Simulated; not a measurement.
Computed order of ionisation of tennessine. At each step one electron was removed from each of the four highest sub-shells of the ion before, moves of one valence electron (up to charge 6) and the configuration listed by NIST were tried, and the lowest configuration was kept. Level of theory: non-relativistic Kohn-Sham, PBE, spin-polarised, spherical densities, point nucleus (a radial shooting solver on a logarithmic mesh with Libxc functionals). Open shells are filled with parallel spins first.

| species | lowest configuration found | margin to the next tried (eV) | IE (eV) |
|---|---|---|---|
| Ts | [Rn] 5f14 6d10 7s2 7p5 | 6.954 | 9.364 |
| Ts+ | [Rn] 5f14 6d10 7s2 7p4 | 7.379 | 16.198 |
| Ts2+ | [Rn] 5f14 6d10 7s2 7p3 | 7.841 | 25.769 |
| Ts3+ | [Rn] 5f14 6d10 7s2 7p2 | 6.055 | 33.884 |
| Ts4+ | [Rn] 5f14 6d10 7s2 7p1 | 7.042 | 42.226 |
| Ts5+ | [Rn] 5f14 6d10 7s2 | 8.229 | 60.371 |
| Ts6+ | [Rn] 5f14 6d10 7s1 | 9.623 | 71.153 |
| Ts7+ | [Rn] 5f14 6d10 | 35.585 | 119.56 |
| Ts8+ | [Rn] 5f14 6d9 | 54.026 | 136.28 |
| Ts9+ | [Rn] 5f14 6d8 | 54.886 | 153.35 |
| Ts10+ | [Rn] 5f14 6d7 | 55.758 | 170.73 |
| Ts11+ | [Rn] 5f14 6d6 | 56.640 | 188.38 |
| Ts12+ | [Rn] 5f14 6d5 | 57.531 | 211.46 |
| Ts13+ | [Rn] 5f14 6d4 | 53.231 | 230.24 |

Relativity is left out here, which matters for elements this heavy. Open shells are spherical and high-spin; term and fine-structure splittings are not resolved.

Cost: 15 timed runs behind this took 0.2 to 4 s of wall time each (median 0.22 s), on one thread (processor not recorded).
